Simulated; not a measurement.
The program was given this input:
Input:
```yaml
crystal:
  periodic: [false, false, false]
  atoms:
    - {symbol: C, position_ang: [0.00070800, 1.57129863, -0.36322795]}
    - {symbol: S, position_ang: [-0.00099071, 0.13073787, 0.53657575]}
    - {symbol: C, position_ang: [0.00078358, -1.56119730, -0.44210798]}
    - {symbol: H, position_ang: [0.90703429, 1.71646337, -0.96481068]}
    - {symbol: H, position_ang: [-0.90337747, 1.71650411, -0.96816327]}
    - {symbol: H, position_ang: [-0.00060884, -2.35294684, 0.30018101]}
    - {symbol: H, position_ang: [-0.89104011, -1.61619717, -1.06185539]}
    - {symbol: H, position_ang: [0.89489400, -1.61623736, -1.05854813]}
basis:
  gaussian:
    orbitals: 6-311G__.json
hamiltonian:
  xc: r2scan
total_charge: -1
accuracy: high
```
The basis file holds 6-311G** in the JSON format of the Basis Set Exchange.

Task: What does this run give for the total energy, number of basis functions?

Result: 
* **total energy**: -477.3098 Eh
* **number of basis functions**: 93

A gas-phase anion may not be bound at this level; its values then depend on the basis.

Task: Roughly what does it cost on one core?

Result: roughly 11 core-seconds.
